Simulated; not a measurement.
Values are calculated unless marked as measured or tabulated.
Ts I, 117 electrons, occupied as [Rn] 5f14 6d10 7s2 7p5 (a chosen configuration; the ground configuration is not known).

Code: a radial shooting solver on a logarithmic mesh with Libxc functionals. Model: scalar-relativistic Kohn-Sham, BLYP, spin-unpolarised, spherical densities, finite nucleus; Fermi nuclear charge, rms radius 6.13 fm (estimated from 0.836 A^(1/3) + 0.57 fm).

Energy parts (hartree):
| part | energy |
|---|---|
| total | -52890.4710 |
| kinetic | 73100.3544 |
| electron-nucleus | -143710.7053 |
| Hartree | 18465.0972 |
| exchange-correlation | -745.2173 |

Orbitals (lengths in bohr, moments of r in powers of bohr; <r^-3> diverges for s and p1/2):
orbital	occ.	eigenvalue (hartree)	<r>	<r^-3>
1s	2	-7985.294	0.008966	-
2s	2	-1663.914	0.03774	-
2p	6	-1206.292	0.03920	144500
3s	2	-451.2243	0.09922	-
3p	6	-329.9412	0.1105	38810
3d	10	-263.2118	0.1026	3164
4s	2	-132.2273	0.2115	-
4p	6	-93.07545	0.2416	11490
4d	10	-67.75087	0.2499	888.9
4f	14	-45.14498	0.2361	208.6
5s	2	-36.19471	0.4141	-
5p	6	-23.00225	0.4853	3402
5d	10	-13.60816	0.5439	236.4
5f	14	-5.13960	0.6252	43.11
6s	2	-7.56718	0.8214	-
6p	6	-3.78052	1.024	770.9
6d	10	-1.13800	1.350	37.30
7s	2	-0.89718	1.869	-
7p	5	-0.22091	2.868	78.15

The highest occupied level is 7p at -6.011 eV. The density falls to 0.001 e/bohr^3 at r = 4.88 bohr. The electron density at the nucleus is 6.52e+07 e/bohr^3 (large components only). Summed over all electrons, <r^2> = 98.11 bohr^2, which gives a Langevin (diamagnetic) susceptibility term of -77.7 x 10^-6 cm^3/mol.

Run time: the run behind this needed 0.21 s (wall time) on one thread (processor not recorded).
